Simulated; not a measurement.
A set of 12 reactions (hydrogenolysis), with CCSD(T)/CBS values in kJ/mol:

```
                                                        reaction     ΔE
                 `N/C(Cl)=N/[SiH3]` + H₂ → `[SiH3]/N=C/Cl` + NH₃  -15.0
                             `FCC(F)C(F)F` + H₂ → `FCCF` + `FCF`  -39.8
`[OH][Ge]([OH])([F])[SiH3]` + H₂ → `[OH][GeH]([OH])[SiH3]` + H–F   71.3
                       `CCCCCCCC(C)=O` + H₂ → `CCCCCCCC=O` + CH₄  -37.7
         `C[CH]([SiH3])[AlH][F]` + H₂ → `[F][AlH2]` + `CC[SiH3]`  -14.0
                       `C[Si](N)(N)Cl` + H₂ → `C[SiH](N)N` + HCl  104.2
                `C=[C](N)[GaH][F]` + H₂ → `C=[CH][GaH][F]` + NH₃  -63.1
                       `C/C(F)=C(/O)F` + H₂ → `C/C(F)=C\F` + H₂O  -84.7
            `O[SiH](F)[O][SnH3]` + H₂ → `O[SiH2][O][SnH3]` + H–F  151.1
                                   `CB(C)SS` + H₂ → `CBC` + `SS`   42.9
      `N[Si]1(F)[CH2][GeH2]1` + H₂ → `F[SiH]1[CH2][GeH2]1` + NH₃   45.6
                  `N/C(Cl)=N/[SiH3]` + H₂ → `N/C=N/[SiH3]` + HCl  -57.4
```

Isolated molecules relaxed with PBE0-D4/def2-TZVP; ΔE leaves out vibrations. CBS: MP2 limit from def2 TZ/QZ plus the TZ coupled-cluster correction, frozen cores. This one scheme is used for every species. Double bonds are as drawn, so ΔE can hold a change between cis and trans. Functionals use def2-TZVPP. B3LYP here is the variant with VWN-RPA as its local correlation; programs differ in this. Elements past krypton have def2 core potentials. For Ga, Ge, Sn outer-core shells are correlated without core-valence functions, which leaves a few kJ/mol of doubt a bond. Scalar relativity is left out up to krypton. Each species was taken in one conformer, which may not be the lowest. Close contacts that the SMILES don't draw, and that count in the energies: S···B 2.08 Å in `CB(C)SS`.

**Question.** Give the mean, mean absolute and largest difference (level minus CCSD(T)/CBS, kJ/mol) for: PBE-D4, PBE0-D4, B3LYP-D4, ωB97X-V, PBE, r2SCAN, B3LYP, HF/def2-TZVPP, CCSD/def2-TZVPP, HF/def2-QZVPP, SCS-MP2/def2-QZVPP, HF/CBS(def2), MP2/CBS(def2), CCSD/CBS(def2). (An estimate is asked.)

**Answer.** The calculation gave: 
```
             level   mean  mean absolute  largest
            PBE-D4    7.1            8.4     21.9
           PBE0-D4    2.8            5.3     13.5
          B3LYP-D4    2.5            6.4    -12.7
           ωB97X-V    2.0            5.1     12.5
               PBE    1.0            7.8     16.2
            r2SCAN    7.7            8.2     18.5
             B3LYP   -7.3            9.8    -34.4
     HF/def2-TZVPP  -20.8           22.4    -75.4
   CCSD/def2-TZVPP   -6.2            6.3    -15.6
     HF/def2-QZVPP  -21.0           23.1    -77.3
SCS-MP2/def2-QZVPP    0.0            2.0      5.8
      HF/CBS(def2)  -21.1           23.2    -77.5
     MP2/CBS(def2)    6.7            6.8     20.4
    CCSD/CBS(def2)   -5.4            5.4    -15.4
```

The largest T1 diagnostic in the set is 0.014, for `C=[C](N)[GaH][F]` (customary mark 0.02).

CCSD(T)/CBS is a level of theory with its own doubt, and the functionals carry their triple-zeta basis error, so these figures describe this set and don't rank the functionals.

Wall times of runs on species here (2 to 28 atoms): PBE-D4/def2-TZVPP single point (32 runs), 0.1 to 4.9 s each on 2 to 4 threads, plus one NVIDIA H100 GPU for 2 of the runs; B3LYP-D4/def2-TZVPP single point (32 runs), 0.1 to 10 s each on 2 to 4 threads, plus one NVIDIA H100 GPU for 2 of the runs; CCSD(T)/def2-QZVPP single point (9 runs), 0.15 to 21 s each on 2 to 4 threads; MP2/def2-QZVPP single point (23 runs), 6 to 45 s each on 2 to 4 threads, plus one NVIDIA H100 GPU for 2 of the runs; PBE0-D4/def2-TZVP relaxation (32 runs), 0.15 to 69 s each on 2 to 4 threads, plus one NVIDIA H100 GPU for 2 of the runs; PBE0-D4/def2-TZVP vibrational analysis (29 runs), 0.15 s to 4.8 min each on 2 to 4 threads. They ran on various AMD EPYC, Arm Neoverse and Intel Xeon processors (where recorded). Some hosts and some GPUs were shared, so the times are rough. The program was a development build.
